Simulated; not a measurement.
Consider the formal exchange of groups at a B–C bond: `BC(F)Cl` + `CB(C)CO` → `BCB(C)C` + `OC(F)Cl`.

Program: an electronic-structure code. Geometries: PBE0-D4/def2-TZVP. ΔE: electronic, gas phase. CCSD(T)/CBS adds triple-zeta CCSD(T) − MP2 to the extrapolated MP2 energy (def2 sets, frozen cores). Each species was taken in one conformer, which may not be the lowest. Close contacts that the SMILES don't draw, and that count in the energies: Cl···B 2.15 Å in `BC(F)Cl`.

| species | CCSD/def2-TZVPP energy (Eh) |
| --- | --- |
| `BC(F)Cl` | -624.02786 |
| `CB(C)CO` | -219.39978 |
| `BCB(C)C` | -169.65306 |
| `OC(F)Cl` | -673.80512 |

Q: Work out ΔE.

A: ΔE = (-169.65306) + (-673.80512) − (-624.02786) − (-219.39978) = -0.03054 Eh = -0.83 eV. CCSD(T)/CBS gives -0.79 eV.

Largest T1 diagnostic among the species: 0.012.

From PBE to PBE0 (25 % exact exchange), in def2-TZVPP and without D4, ΔE moves by −0.07 eV. In def2-TZVPP, CCSD(T) changes the Hartree–Fock value by +0.18 eV (the triples alone add +0.03 eV) and MP2 changes it by +0.14 eV.

Wall-clock times of runs on species here (6 to 15 atoms): PBE0-D4/def2-TZVPP single point (4 runs), 1.7 to 4.8 s each; CCSD(T)/def2-TZVPP single point (4 runs), 29 s to 15 min each. They ran on 2 to 4 threads of various Arm Neoverse processors. The hosts were shared, so the times are rough. The program was a development build.
